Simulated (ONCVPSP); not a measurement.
Building the ONCV potential for Ac (LDA (Perdew-Wang 92), scalar-relativistic).

Ac (Z = 89), optimised norm-conserving Vanderbilt (ONCV), made with ONCVPSP 4.0.1 (LDA (Perdew-Wang 92), scalar-relativistic). Core [Rn], reference 6d1 7s2. Waves: 7s: rc 3.05 bohr, ncon 3, nbas 6, qcut 2.6 1/bohr, 2 projectors, debl 2.5 Ha; p scattering state at 0.04 Ha: rc 3.15 bohr, ncon 4, nbas 9, qcut 2.9 1/bohr, 2 projectors, debl 0.4 Ha; 6d: rc 3.50 bohr, ncon 5, nbas 9, qcut 2.6 1/bohr, 2 projectors, debl 1.1 Ha; f scattering state at 0.14 Ha: rc 3.05 bohr, ncon 4, nbas 7, qcut 4.2 1/bohr, 1 projector. Local part: polynomial inside 2.05 bohr (lpopt 2, dvloc0 1 Ha). Core correction: none.

All-electron outer shells of the reference configuration (LDA (PZ), scalar-relativistic, ld1.x):

```json
{"shell": "7s", "level (eV)": "-4.09", "outermost node (bohr)": "1.90", "outermost maximum (bohr)": "3.71"}
{"shell": "6d", "level (eV)": "-2.38", "outermost node (bohr)": "1.17", "outermost maximum (bohr)": "2.65"}
```

Problem. Is a potential produced?

Solution. No. ONCVPSP 4.0.1 stopped with "ERROR pspot: first pseudo wave function has node, program will stop": the optimised pseudo-wave of the first projector has a node, so the radial equation cannot be inverted for a potential. It happened in the s channel.

Run time: the ONCVPSP run behind this lasted 0.41 s of wall time on one thread (processor not recorded).
